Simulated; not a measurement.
The numbers below are computed, except where a source is named.
Species: Th4+. Configuration: [Rn].

Code: a radial shooting solver on a logarithmic mesh with Libxc functionals. Model: scalar-relativistic Kohn-Sham, LDA (Slater exchange, Perdew-Wang correlation), spin-unpolarised, spherical densities, finite nucleus; Fermi nuclear charge, rms radius 5.7848 fm.

Energy parts (hartree):
| part | energy |
|---|---|
| total | -26417.7436 |
| kinetic | 30749.6068 |
| electron-nucleus | -66493.1033 |
| Hartree | 9764.8072 |
| exchange-correlation | -439.0543 |

Orbitals (lengths in bohr, moments of r in powers of bohr; <r^-3> diverges for s and p1/2; r(max) is where P^2 peaks):
| orbital | occ. | eigenvalue (hartree) | <r^2> | r(max) | <1/r> | <r^-3> |
|---|---|---|---|---|---|---|
| 1s | 2 | -4037.350 | 0.0002789 | 0.008461 | 117.8 | - |
| 2s | 2 | -749.8272 | 0.004178 | 0.05000 | 27.76 | - |
| 2p | 6 | -628.4392 | 0.003691 | 0.04244 | 23.48 | 43250 |
| 3s | 2 | -188.8609 | 0.02677 | 0.1413 | 10.25 | - |
| 3p | 6 | -154.9499 | 0.02845 | 0.1435 | 9.041 | 10400 |
| 3d | 10 | -124.3652 | 0.02365 | 0.1171 | 8.412 | 1179 |
| 4s | 2 | -48.37370 | 0.1244 | 0.3151 | 4.468 | - |
| 4p | 6 | -37.27651 | 0.1445 | 0.3357 | 3.952 | 2701 |
| 4d | 10 | -25.72750 | 0.1583 | 0.3391 | 3.569 | 277.7 |
| 4f | 14 | -13.35377 | 0.1610 | 0.2959 | 3.221 | 61.20 |
| 5s | 2 | -11.62780 | 0.5429 | 0.6594 | 1.999 | - |
| 5p | 6 | -8.23009 | 0.6903 | 0.7321 | 1.728 | 623.2 |
| 5d | 10 | -4.56661 | 0.9769 | 0.8341 | 1.423 | 51.38 |
| 6s | 2 | -2.89159 | 2.553 | 1.404 | 0.8686 | - |
| 6p | 6 | -2.03156 | 3.644 | 1.655 | 0.7145 | 113.1 |

The highest occupied level is 6p at -55.281 eV. For comparison, the ionisation energy in NIST's Atomic Spectra Database is 58 eV (theoretical). In exact Kohn-Sham theory the highest level is minus the ionisation energy, but local and semilocal functionals leave it too shallow, through self-interaction and a potential that decays too fast; potentials with the right tail come closer. The electron density at the nucleus is 5.703e+06 e/bohr^3 (large components only). The density falls to 0.001 e/bohr^3 at r = 3.49 bohr. Summed over all electrons, <r^2> = 47.41 bohr^2, which gives a Langevin (diamagnetic) susceptibility term of -37.5 x 10^-6 cm^3/mol.

Beside tabulated values, note that scalar-relativistic runs lack spin-orbit coupling.

The calculation behind this took 0.12 s of wall time on one thread (processor not recorded).
